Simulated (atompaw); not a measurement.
# PBEsol PAW (atompaw) dataset for sulfur, scalar-relativistic all-electron reference.

atompaw 4.2.0.5 was run on this input:

```
S 16
GGA-PBESOL scalarrelativistic loggrid 1500 logderivrange -3 5 201
3 3 0 0 0 0
3 1 4
0 0 0
c
c
v
c
v
2
1.35 1.15 1.10 0.90
y
0.05
n
y
3.2
n
y
0.05
y
1.3
n
custom rrkj gramschmidtortho gaussian
3 1 troulliermartins
1.35
1.35
1.35
1.30
1.10
1.35
PWSCFOUT
UPFDX 0.0125d0 UPFXMIN -7.d0 UPFZMESH 16.d0
END
```

Command:

```bash
atompaw < S.input > S.log
```

Resulting log (summary file):

```
[... start of the log left out ...]
   Valence                  :      -64.67242450836791

 PAW parameters:
       lmax =            2
         rc =    1.3559618400231164
        irc =          990
   rc_shape =    1.1555296247335447
    rc_vloc =    1.1013878112834656
    rc_core =   0.90177539403766782
   Vloc: Norm-conserving Troullier-Martins with l= 3;e=   1.0000E+00
   Projector type: RRKJ pseudization + Gram-Schmidt ortho.
   Gaussian compensation charge shape with gausstol =   1.0000E-04

 Number of basis functions     6
 No.   n  nodes  l      Energy         Cp coeff         Occ
  1    3    2    0   -0.1263758E+01  0.1000000E+01  0.2000000E+01
  2  999    3    0    0.5000000E-01  0.2289244E-02  0.0000000E+00
  3    3    1    1   -0.5129028E+00  0.1000000E+01  0.4000000E+01
  4  999    2    1    0.3200000E+01  0.3252857E-01  0.0000000E+00
  5  999    0    2    0.5000000E-01  0.1000000E+01  0.0000000E+00
  6  999    1    2    0.1300000E+01  0.1169682E+00  0.0000000E+00

 Eigenvalues of overlap operator (in the basis of projectors):
    1       -1.76169914E+02
    2        6.41834158E-01
    3        8.61781357E-01
    4        3.40208192E+00
    5        1.12907331E+01
    6        1.35951373E+03

The overlap operator has at least one negative eigenvalue!
It might be not positive definite...
Program is stopping.
This probably means that your projectors are too similar
or that your PAW basis is incomplete.
Advice: try to change your input parameters (f.i. : reference energies).
```

The run stopped because the overlap operator built from these waves and projectors is not positive definite.

The run took about 1.6 s on one core of a shared server CPU.
